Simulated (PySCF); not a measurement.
Electron correlation in Po⁺ (polonium, charge +1)

[Xe] 4f14 5d10 6s1 6p3 6d1, high-spin 6D determinant (an excited configuration). All numbers are calculated (PySCF 2.14, the spin-free X2C one-electron Hamiltonian (Gaussian nucleus), in aug-cc-pVTZ-DK3). Frozen: [Xe] 4f14 5d10; 5 electrons correlated.

```json
{"level": "CCSD", "correlation energy (mhartree)": "-26.10"}
{"level": "(T)", "correlation energy (mhartree)": "-0.31"}
{"level": "CCSD(T)", "correlation energy (mhartree)": "-26.41"}
```

Diagnostics: T1 = 0.0028, D1 = 0.0050, largest double amplitude 0.025.

Spin-orbit coupling is strong in this species (close to jj coupling), so the high-spin LS determinant is a model state, not a physical level. The outer electron is Rydberg-like, and this basis confines it to a smaller radius and binds it less than a complete one would.

Cost of the coupled-cluster step: of the order of 0.8 core-seconds, for 5 correlated electrons.

Iterations:

```
CC2 = 0
CCSD nocc = (np.int64(5), np.int64(0)), nmo = (45, 45)
frozen orbitals [[0, 1, 2, 3, 4, 5, 6, 7, 8, 9, 10, 11, 12, 13, 14, 15, 16, 17, 18, 19, 20, 21, 22, 23, 24, 25, 26, 27, 28, 29, 30, 31, 32, 33, 34, 35, 36, 37, 38], [0, 1, 2, 3, 4, 5, 6, 7, 8, 9, 10, 11, 12, 13, 14, 15, 16, 17, 18, 19, 20, 21, 22, 23, 24, 25, 26, 27, 28, 29, 30, 31, 32, 33, 34, 35, 36, 37, 38]]
max_cycle = 100
direct = 0
conv_tol = 1e-08
conv_tol_normt = 1e-06
diis_space = 8
diis_start_cycle = 0
Init t2, MP2 energy = -0.0200663628621553
Init E_corr(UCCSD) = -0.0200663628621629
cycle = 1  E_corr(UCCSD) = -0.0245530259677085  dE = -0.00448666311  norm(t1,t2) = 0.0265388
cycle = 2  E_corr(UCCSD) = -0.0256627398775727  dE = -0.00110971391  norm(t1,t2) = 0.00809774
cycle = 3  E_corr(UCCSD) = -0.0261154969814598  dE = -0.000452757104  norm(t1,t2) = 0.00281941
cycle = 4  E_corr(UCCSD) = -0.0261019604996798  dE = 1.35364818e-05  norm(t1,t2) = 0.000366293
cycle = 5  E_corr(UCCSD) = -0.0261031183751653  dE = -1.15787549e-06  norm(t1,t2) = 4.84315e-05
cycle = 6  E_corr(UCCSD) = -0.0261029877675166  dE = 1.30607649e-07  norm(t1,t2) = 6.06862e-06
cycle = 7  E_corr(UCCSD) = -0.0261030454880044  dE = -5.77204879e-08  norm(t1,t2) = 9.00388e-07
cycle = 8  E_corr(UCCSD) = -0.0261030280137069  dE = 1.74742975e-08  norm(t1,t2) = 1.34482e-07
cycle = 9  E_corr(UCCSD) = -0.026103030109227  dE = -2.09552009e-09  norm(t1,t2) = 2.55027e-08
UCCSD converged
E(UCCSD) = -22188.34433110068  E_corr = -0.026103030109227
UCCSD(T) correction = -0.00030765809228999
```

Spin-orbit coupling is strong in this species, so the high-spin LS determinant is a model state.
